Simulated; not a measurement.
Species: the xenon ion Xe3+. Configuration: [Kr] 4d10 5s2 5p3. Method: scalar-relativistic Kohn-Sham, PBEsol, spin-polarised, spherical densities, finite nucleus; open shells are filled with parallel spins first (spin-orbit coupling, left out, can overturn this in heavy ions); Fermi nuclear charge, rms radius 4.7859 fm; computed with a radial shooting solver on a logarithmic mesh with Libxc functionals.

Unscreened Slater integrals over Kohn-Sham orbitals (eV). They are taken over the spin-up orbitals.

integral     value
F0(5p,5p)   12.247
F2(5p,5p)   6.6915
F0(5p,5s)   13.010
G1(5p,5s)   8.7733
F0(5p,4d)   15.170
F2(5p,4d)   4.4291
G1(5p,4d)   1.3771
G3(5p,4d)   1.3023
F0(5p,4p)   15.410
F2(5p,4p)   3.8864
G0(5p,4p)  0.77356
G2(5p,4p)  0.99762
F0(5s,5s)   13.997
F0(5s,4d)   17.005
G2(5s,4d)   2.0938
F0(5s,4p)   17.329
G1(5s,4p)   1.2792
F0(4d,4d)   28.051
F2(4d,4d)   14.220
F4(4d,4d)   9.4538
F0(4d,4p)   29.819
F2(4d,4p)   15.195
G1(4d,4p)   19.344
G3(4d,4p)   12.011
F0(4p,4p)   31.977
F2(4p,4p)   16.784

Derived for the open shells (J is the average intra-shell exchange parameter used in DFT+U). 5p: J = F2/5 = 1.338 eV.

Run time: the run behind this took 0.23 s of wall time on one thread (processor not recorded).
